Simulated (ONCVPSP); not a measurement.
**Transferability test, ONCV potential for thorium (Th)**

Th (Z = 90), optimised norm-conserving Vanderbilt (ONCV), made with ONCVPSP 4.0.1 (PBE, scalar-relativistic). Core [Xe] 4f14 5d10, reference 6s2 6p6 6d2 7s1 (charge +1). Waves: 6s+7s: rc 2.70 bohr, ncon 4, nbas 7, qcut 4.4 1/bohr, 2 projectors; 6p: rc 2.10 bohr, ncon 3, nbas 8, qcut 4.4 1/bohr, 2 projectors, debl 1.8 Ha; 6d: rc 2.60 bohr, ncon 4, nbas 9, qcut 3.3 1/bohr, 2 projectors, debl 3.7 Ha; f scattering state at 0.2 Ha: rc 2.90 bohr, ncon 4, nbas 8, qcut 4.3 1/bohr, 3 projectors, debl 2.5 Ha. Local part: polynomial inside 2.05 bohr (lpopt 5, dvloc0 -1 Ha). Core correction: Teter function, fcfact 4.75, rcfact 1.4.

In the f channel the program set the typed energies aside and used -0.360, 2.140, 4.640 Ha.

Energies are relative to the spin-unpolarised reference configuration 6s2 6p6 6d2 7s1; without spin polarisation the order of configurations can differ from experiment.

Give the all-electron excitation energy and the error of the potential for: 6s2 6p6 6d2 7s2; 6s2 6p6 6d2 7s0; 6s2 6p6 6d1 7s0; 6s2 6p6 6d3 7s0.

| valence configuration | charge | ΔE all-electron (eV) | error AE − PS (meV) |
| --- | --- | --- | --- |
| 6s2 6p6 6d2 7s2 | 0 | -6.886 | -0.4 |
| 6s2 6p6 6d2 7s0 | +2 | 12.183 | -9.2 |
| 6s2 6p6 6d1 7s0 | +3 | 31.001 | -10.0 |
| 6s2 6p6 6d3 7s0 | +1 | 0.913 | -16 |

Note: no bound ghost flagged; GHOST(+) flagged for p at 114.6 eV.

The ONCVPSP run behind this took 5 s (wall time) on one thread (processor not recorded).
